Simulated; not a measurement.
Values are calculated unless marked as measured or tabulated.
Correlation energies from several functionals, in hartree. Species: Ra2+ [Rn]; Sb [Kr] 4d10 5s2 5p3; Mn+ [Ar] 3d5 4s1; Ga2+ [Ar] 3d10 4s1. Level of theory: non-relativistic Kohn-Sham, PBE, spin-polarised, spherical densities, point nucleus (a radial shooting solver on a logarithmic mesh with Libxc functionals). Every spin shell is full or empty, so the densities are truly spherical. Functionals are evaluated on that one density, not self-consistently.

| functional | Ra2+ | Sb | Mn+ | Ga2+ |
|---|---|---|---|---|
| PW92 | -9.1254 | -4.8336 | -1.9974 | -2.6621 |
| VWN5 | -9.1615 | -4.8551 | -2.0075 | -2.6750 |
| Wigner | -4.6659 | -2.6493 | -1.1265 | -1.5311 |
| PBE | -5.3955 | -2.7024 | -1.0140 | -1.4031 |
| LYP | -4.7184 | -2.5542 | -1.0396 | -1.4186 |
| P86 | -6.0623 | -3.0653 | -1.1490 | -1.5902 |
| TPSS | -5.3931 | -2.7029 | -1.0152 | -1.4050 |
| revTPSS | -5.4366 | -2.7364 | -1.0333 | -1.4253 |
| r2SCAN | -5.4371 | -2.7166 | -1.0268 | -1.4211 |

Time and hardware: 4 timed runs behind this took 0.17 to 0.32 s of wall time each, on one thread (processor not recorded).
